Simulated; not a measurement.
Valence configurations of Fl I (all share [Rn]). Method: Dirac Kohn-Sham, PBE, spin-unpolarised, spherical densities, point nucleus; open shells are shared between the two j in proportion to 2j + 1; computed with a radial shooting solver on a logarithmic mesh with Libxc functionals. Energies are relative to 5f14 6d10 7s2 7p2; eigenvalues in eV.

valence                E (eV)  e(5f5/2)  e(5f7/2)  e(6d3/2)  e(6d5/2)  e(7p1/2)
5f14 6d10 7s2 7p2       0.000   -100.63   -93.271   -19.404   -15.104    -6.641
5f14 6d10 7p4          24.560   -104.89   -97.526   -23.198   -18.751    -8.886
5f14 6d9.5 7p4.5       32.315   -106.96   -99.600   -24.728   -20.182    -9.583
5f14 6d10 7s1 7p3      11.987   -102.82   -95.464   -21.375   -17.000    -7.819
5f13 6d10 7s2 7p3      97.654   -112.08   -104.55   -24.115   -19.343    -8.330
5f13 6d9.5 7p5.5       134.20   -118.31   -110.78   -29.278   -24.270   -11.125
5f14 6d8 7s2 7p4       30.110   -109.29   -101.92   -25.873   -21.174    -9.675
5f14 6d10 7s1.5 7p2.5   5.916   -101.74   -94.387   -20.411   -16.074    -7.247
5f14 6d9 7s2 7p3       14.006   -104.97   -97.611   -22.693   -18.192    -8.203
5f14 6d9 7s1 7p4       27.025   -107.06   -99.692   -24.522   -19.949    -9.276

A standard periodic table (an extrapolation for this element) lists [Rn] 5f14 6d10 7s2 7p2 as the ground configuration; this level of theory agrees among the configurations tried. The energies are those of spherical spin-averaged densities, not of single terms.

Cost: 10 timed runs behind this took 0.23 to 0.26 s of wall time each (median 0.25 s), on one thread (processor not recorded).
